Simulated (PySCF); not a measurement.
Atomic charges by several schemes

Species: C3HF2N2 (charge -1).
Atom-mapped SMILES: `[F:1][c:2]1[cH:3][n:4][c:5]([F:6])[n-:7]1` (hydrogens: H8 on C3)

Density: PBE0/pcSseg-1 (PySCF); schemes: Mulliken, IAO, Hirshfeld and ESP-fitted. Isolated species at its GFN2-xTB geometry, gas phase. The pcSseg-1 basis has no diffuse functions, a weakness for an anion.

Tabulate the Mulliken, IAO, Hirshfeld and ESP-fitted charges.

In e:

| atom | environment | Mulliken | IAO | Hirshfeld | ESP-fitted |
| --- | --- | --- | --- | --- | --- |
| F1 | aryl fluorine | -0.334 | -0.318 | -0.158 | -0.265 |
| C2 | aromatic C–F carbon | +0.303 | +0.263 | +0.019 | +0.369 |
| C3 | aromatic CH next to a ring nitrogen | -0.116 | -0.227 | -0.146 | -0.262 |
| N4 | ring nitrogen | -0.500 | -0.451 | -0.319 | -0.678 |
| C5 | aromatic C–F carbon | +0.465 | +0.400 | +0.081 | +0.751 |
| F6 | aryl fluorine | -0.325 | -0.315 | -0.155 | -0.324 |
| N7 | two-coordinate ring nitrogen | -0.519 | -0.471 | -0.326 | -0.720 |
| H8 | aromatic hydrogen | +0.026 | +0.119 | +0.006 | +0.128 |

Mean size of the charges over all atoms: ESP-fitted 0.437 e, Mulliken 0.323 e, IAO 0.320 e, Hirshfeld 0.151 e. Each set sums to the total charge, -1, to within 0.001 e. The IAO scheme projects the occupied orbitals on a minimal set of polarised atomic orbitals and counts the electrons in each atom's part of it.

Lowest charge. All schemes agree: Mulliken N7 (-0.519); IAO N7 (-0.471); Hirshfeld N7 (-0.326); ESP-fitted N7 (-0.720).

Highest charge. All schemes agree: Mulliken C5 (+0.465); IAO C5 (+0.400); Hirshfeld C5 (+0.081); ESP-fitted C5 (+0.751).

Sum the charges by element, for elements with more than one atom.

```tsv
element	atoms	Mulliken	IAO	Hirshfeld	ESP-fitted
F	2	-0.659	-0.633	-0.314	-0.589
C	3	+0.652	+0.435	-0.047	+0.858
N	2	-1.020	-0.921	-0.645	-1.398
```

How closely do the schemes follow one another over all atoms?

Correlation coefficient and root-mean-square difference: Mulliken with IAO 0.98, 0.063 e; IAO with ESP-fitted 0.98, 0.178 e; Mulliken with ESP-fitted 0.98, 0.156 e; Hirshfeld with ESP-fitted 0.97, 0.340 e; IAO with Hirshfeld 0.96, 0.184 e; Mulliken with Hirshfeld 0.95, 0.212 e.

Run time: the PBE0/pcSseg-1 NMR shielding run behind this (8 atoms in its input) took 7.1 s of wall time on one thread (processor not recorded).
